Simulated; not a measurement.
The numbers below are computed, except where a source is named.
Dispersion coefficients C6 (hartree bohr^6) between ground-configuration atoms and ions, from the Casimir-Polder integral (3/pi) of alpha_A(iw) alpha_B(iw). Level of theory: scalar-relativistic Kohn-Sham, LDA (Slater exchange, Perdew-Wang correlation), spin-unpolarised, spherical densities, finite nucleus; Fermi nuclear charge, rms radius of each element as measured or else 0.836 A^(1/3) + 0.57 fm (a radial shooting solver on a logarithmic mesh with Libxc functionals). Response by self-consistent Sternheimer equations with the Hartree and adiabatic LDA kernel, the relativistic mass of each level held fixed and spin-orbit coupling left out. For heavy and open-shell atoms this level of theory can miss by tens of per cent.

C6,Sb+,Be,As,Es,Ta+
Sb+,207.1,,,,
Be,212.1,263.7,,,
As,251.7,274.5,312.3,,
Es,530.1,643.8,678.4,1591,
Ta+,263.8,288.7,326.8,718.2,343.9

Static polarisabilities (bohr^3): Sb+ ([Kr] 4d10 5s2 5p2) 25.21, Be ([He] 2s2) 43.78, As ([Ar] 3d10 4s2 4p3) 36.24, Es ([Rn] 5f11 7s2) 113.3, Ta+ ([Xe] 4f14 5d3 6s1) 40.23. The combination rule 2 Ca Cb / ((alpha_b/alpha_a) Ca + (alpha_a/alpha_b) Cb) gives 713.8 for Es-Ta+, against 718.2 from the integral.

Run times: 5 timed runs behind this took 0.07 to 0.98 s of wall time each (median 0.54 s), on one thread (processor not recorded).
